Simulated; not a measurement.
Input:

Input:
```yaml
crystal:
  periodic: [false, false, false]
  atoms:
    - {symbol: In, position_ang: [0.00000000, 0.00000000, 0.00000000]}
    - {symbol: O, position_ang: [-0.00000000, -0.00000000, -1.87774827]}
    - {symbol: O, position_ang: [0.00000000, 0.00000000, 1.87774827]}
basis:
  gaussian:
    orbitals: def2-TZVP
hamiltonian:
  xc: {name: SVWN5}
magnetization: {spin_polarized: true, initial_magnetization: 1}
relax: {f_tol: 0.003, max_steps: 100}
```

Task: What final total energy does it print?

Result: -339.17782 Eh (SVWN5/def2-TZVP). The basis has 112 functions.

It need not be the lowest isomer of its formula.
